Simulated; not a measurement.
Values are calculated unless marked as measured or tabulated.
Bh IV, 104 electrons, occupied as [Hg] 5f14 6p5 6d4 6f1 (not the ground configuration).

Code: a radial shooting solver on a logarithmic mesh with Libxc functionals. Model: Dirac Kohn-Sham, PBEsol, spin-unpolarised, spherical densities, finite nucleus; open shells are shared between the two j in proportion to 2j + 1; Fermi nuclear charge, rms radius 5.97 fm (estimated from 0.836 A^(1/3) + 0.57 fm).

Energy parts (Ry):
total: -83557.3000
kinetic: 113665.9785
electron-nucleus: -225963.0024
Hartree: 29999.1832
exchange-correlation: -1259.4593

Orbitals (lengths in bohr, moments of r in powers of bohr; <r^-3> diverges for s and p1/2; r(max) is where P^2 peaks):
| orbital | occ. | eigenvalue (Ry) | <r^2> | r(max) | <r^4> | <r^-3> |
|---|---|---|---|---|---|---|
| 1s1/2 | 2 | -12438.47 | 0.0001653 | 0.005948 | 8.345e-08 | - |
| 2s1/2 | 2 | -2474.054 | 0.002368 | 0.03780 | 0.00001034 | - |
| 2p1/2 | 2 | -2405.180 | 0.001555 | 0.02539 | 5.531e-06 | - |
| 2p3/2 | 4 | -1788.803 | 0.002705 | 0.03652 | 0.00001446 | 62070 |
| 3s1/2 | 2 | -655.7197 | 0.01552 | 0.1081 | 0.0003696 | - |
| 3p1/2 | 2 | -622.5612 | 0.01364 | 0.09877 | 0.0003017 | - |
| 3p3/2 | 4 | -475.1188 | 0.01962 | 0.1205 | 0.0006035 | 16490 |
| 3d3/2 | 4 | -423.0332 | 0.01443 | 0.09141 | 0.0003669 | 2979 |
| 3d5/2 | 6 | -396.4084 | 0.01597 | 0.09685 | 0.0004402 | 2063 |
| 4s1/2 | 2 | -183.8277 | 0.07009 | 0.2394 | 0.007029 | - |
| 4p1/2 | 2 | -167.8902 | 0.06838 | 0.2338 | 0.006847 | - |
| 4p3/2 | 4 | -126.6699 | 0.09299 | 0.2740 | 0.01251 | 4723 |
| 4d3/2 | 4 | -101.7102 | 0.08909 | 0.2601 | 0.01208 | 827.2 |
| 4d5/2 | 6 | -94.73891 | 0.09627 | 0.2708 | 0.01404 | 553.3 |
| 4f5/2 | 6 | -61.87948 | 0.08408 | 0.2229 | 0.01204 | 148.0 |
| 4f7/2 | 8 | -59.86976 | 0.08729 | 0.2275 | 0.01292 | 135.2 |
| 5s1/2 | 2 | -47.11299 | 0.2768 | 0.4803 | 0.1066 | - |
| 5p1/2 | 2 | -40.19742 | 0.2900 | 0.4866 | 0.1188 | - |
| 5p3/2 | 4 | -28.84282 | 0.3934 | 0.5641 | 0.2190 | 1292 |
| 5d3/2 | 4 | -18.74543 | 0.4563 | 0.5883 | 0.3080 | 200.0 |
| 5d5/2 | 6 | -17.09996 | 0.4955 | 0.6112 | 0.3638 | 130.8 |
| 5f5/2 | 6 | -5.51631 | 0.7801 | 0.6801 | 1.072 | 23.33 |
| 5f7/2 | 8 | -5.21227 | 0.8212 | 0.6941 | 1.195 | 20.82 |
| 6s1/2 | 2 | -9.80761 | 1.227 | 0.9762 | 2.122 | - |
| 6p1/2 | 1.66667 | -7.49805 | 1.438 | 1.036 | 2.985 | - |
| 6p3/2 | 3.33333 | -5.37774 | 2.082 | 1.234 | 6.280 | 227.4 |
| 6d3/2 | 1.6 | -2.76399 | 3.520 | 1.513 | 19.24 | 22.44 |
| 6d5/2 | 2.4 | -2.58382 | 3.890 | 1.590 | 23.47 | 14.20 |
| 6f5/2 | 0.428571 | -0.90779 | 16.51 | 3.261 | 428.7 | 0.6000 |
| 6f7/2 | 0.571429 | -0.90012 | 16.93 | 3.318 | 448.2 | 0.5579 |

The highest occupied level is 6f7/2 at -12.247 eV. The density falls to 0.001 e/bohr^3 at r = 4.42 bohr. The electron density at the nucleus is 2.241e+07 e/bohr^3. Summed over all electrons, <r^2> = 65.36 bohr^2, which gives a Langevin (diamagnetic) susceptibility term of -51.8 x 10^-6 cm^3/mol.

Run on one thread of a shared host, so times are rough (Arm Neoverse V2): 0.21 s of CPU time, 0.21 s wall, 16 iterations on 2259 mesh points.
